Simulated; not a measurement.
Reactions of C8H18F2Ge, SMILES `C[C](C)(C)[Ge]([F])([F])[C](C)(C)C`.

Isolated molecules relaxed with PBE0-D4/def2-TZVP; ΔE leaves out vibrations. CBS: MP2 limit from def2 TZ/QZ plus the TZ coupled-cluster correction, frozen cores. This one scheme is used for every species, atoms too. DFT in def2-TZVPP. No spin–orbit coupling; open shells (•) take unrestricted orbitals. Spin–orbit coupling would lower the free atoms: a little for C, F; clearly for Ge. Bonds to Ge are less sure, by a few kJ/mol each and by 10 to 20 or more in all where they break to atoms, as the def2 sets lack core-valence functions. Scalar relativity is left out up to krypton. Each species was taken in one conformer, which may not be the lowest.

```tsv
reaction	CCSD(T)/CBS(def2) (kJ/mol)
`C[C](C)(C)[Ge]([F])([F])[C](C)(C)C` → `[F][Ge][F]` + `CC(C)(C)C(C)(C)C`	79
`C[C](C)(C)[Ge]([F])([F])[C](C)(C)C` + H–F → `C[C](C)(C)[Ge]([F])([F])[F]` + `CC(C)C`	?
`C[C](C)(C)[Ge]([F])([F])[C](C)(C)C` → `CC(C)[CH2][Ge]([F])([F])[CH2]C(C)C`	-4
`C[C](C)(C)[Ge]([F])([F])[C](C)(C)C` + `CC(C)F` → `C[C](C)(C)[Ge]([F])([F])[F]` + `CC(C)C(C)(C)C`	?
`C[C](C)(C)[Ge]([F])([F])[C](C)(C)C` + `C=CF` → `C[C](C)(C)[Ge]([F])([F])[F]` + `C=CC(C)(C)C`	-125
`C[C](C)(C)[Ge]([F])([F])[C](C)(C)C` → 8 C• + 2 F• + Ge• + 18 H•	11547
```

Problem. Fill in the missing values. (Best estimate.)

Solution. The program gave: `C[C](C)(C)[Ge]([F])([F])[C](C)(C)C` + H–F → `C[C](C)(C)[Ge]([F])([F])[F]` + `CC(C)C`: -70.1 kJ/mol; `C[C](C)(C)[Ge]([F])([F])[C](C)(C)C` + `CC(C)F` → `C[C](C)(C)[Ge]([F])([F])[F]` + `CC(C)C(C)(C)C`: -97.7 kJ/mol.

Largest T1 diagnostic: 0.015, for `[F][Ge][F]`.

Wall times of runs on species here (2 to 29 atoms): PBE0-D4/def2-TZVPP single point (11 runs), 0.15 to 11 s each on 2 to 11 threads, plus one NVIDIA H100 GPU for 6 of the runs; CCSD(T)/def2-TZVPP single point (11 runs), 0.25 s to 2 min each on 2 to 11 threads, plus one NVIDIA H100 GPU for 6 of the runs. They ran on AMD EPYC 7R13 or Intel Xeon 6975P-C (where recorded). Some hosts and some GPUs were shared, and the program was a development build.
